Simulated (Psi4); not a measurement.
Cl4Sn, triplet, at a GFN2-xTB geometry (such geometries of metal compounds can be far from the true shape) (a higher spin typed on purpose: near the equilibrium shape this is an excited state, but with one bond pulled apart into two radicals it lies close to the open-shell singlet) (all electrons, no relativity), with bond 5-2 at 3.0 times its length.

Here is a job for Psi4.
```
memory 2 GB

molecule {
0 3
Cl   -1.97670577   -0.92687362   -1.30496980
Sn    0.00000000   -0.00000000   -0.00000000
Cl   -0.34782266    2.48534333    0.41411896
Cl    2.13586910   -0.34597088   -1.33707664
Cl    0.56597799   -3.63749649    6.68378244
}

set {
  basis sto-3g
  reference uhf
  scf_type pk
  stability_analysis check
}

energy('scf')
print_variables()
```

Question: What total energy does HF/STO-3G in Psi4 give?

Answer: -7781.7327 Eh

Question: What is the computed <S^2> (HF/STO-3G)?

Answer: 2.007

Question: What dipole moment does HF/STO-3G give?

Answer: 3.73 D

Question: What is the computed number of basis functions (HF/STO-3G)?

Answer: 63

These values belong to the state on which the SCF converged, which isn't shown to be the lowest.
